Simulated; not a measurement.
System: GaSiH$_{5}$, charge 0, singlet. GaSiH5 (SMILES [SiH3][GaH2]).
B3LYP-D3(BJ)/def2-TZVP minimum from the program:
```
Si
H 1 1.4842
H 1 1.4851 2 108.20
H 1 1.4877 2 107.69 3 115.86
Ga 1 2.4232 2 112.86 4 120.14
H 5 1.5752 1 121.74 2 -19.63
H 5 1.5758 6 117.83 1 178.76
```
Charge 0, spin multiplicity 1.

Wanted: atomisation energy (electronic, to ground-state atoms), in kcal/mol. UHF or UKS for unpaired electrons; spin-orbit terms are left out. Correlated methods leave the cores frozen (noble-gas shells, and filled d and f shells in the p block). No relativity. CBS(X,Y): correlation extrapolated as X^-3, Hartree-Fock from the larger set. A bracket is a step between two methods taken in the basis named. Double hybrids freeze cores in their MP2 part. Where a partner has so few electrons that a lower coupled-cluster level is exact, that level stands in.

CCSD(T)/CBS(def2-TZVPP,def2-QZVPP) + [CCSDT(Q) - CCSD(T)]/def2-TZVPP gives 412.1 kcal/mol.

**Question.** What does PBE/def2-TZVPD give here, and how do the other levels compare?

**Answer.** PBE gives 400.2 kcal/mol, 11.9 kcal/mol below it. Differences of the others: r2SCAN/def2-TZVPD 0.4; PBE0/def2-TZVPD -9.2; wB97M-V/def2-TZVPD -0.9; B2PLYP/def2-TZVPD -10.2; CCSD(T)/CBS(def2-TZVPP,def2-QZVPP) -0.2 kcal/mol.
